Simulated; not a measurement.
Values are calculated unless marked as measured or tabulated.
Q: Numerical settings for the radon ion Rn+, [Hg] 6p5. Code: a radial shooting solver on a logarithmic mesh with Libxc functionals. Model: scalar-relativistic Kohn-Sham, r2SCAN, spin-polarised, spherical densities, finite nucleus; open shells are filled with parallel spins first (spin-orbit coupling, left out, can overturn this in heavy ions); meta-GGA in the generalised Kohn-Sham scheme; Fermi nuclear charge, rms radius 5.6915 fm. The defaults (mesh step 0.008 in ln r, mesh end at 40 bohr or more with all orbitals vanishing there, Anderson mixing 0.5 over 9 steps, residual threshold near 1e-9 with the energy settled to 1e-9 hartree or 1e-11 of itself, here a cap of 64 iterations) give E = -23549.774 hartree and 6p at -15.804 eV in 12 iterations. Run on one thread of a shared host, so times are rough (Arm Neoverse V2): 0.26 s of CPU time, 0.26 s wall, 12 iterations on 2360 mesh points. One setting is changed at a time: mesh step in ln r 0.012; mesh step in ln r 0.02; mesh step in ln r 0.12; mesh end (bohr) 400; mesh end (bohr) 2; residual threshold 0.01; residual threshold 1e-05; mixing 2.5; linear mixing, mixing 0.05; linear mixing, mixing 0.8; mixing history 20; iteration cap 2. Which runs fail to converge, and which converge to a wrong energy?

A: Not converged within the cap: mesh step in ln r 0.12; linear mixing, mixing 0.05; iteration cap 2. Settled on a wrong energy, with an occupied level pushed above zero by the early mesh end: mesh end (bohr) 2 (+20.4 hartree). Apart from these: no run marked as converged misses the energy by more than 1 mhartree.
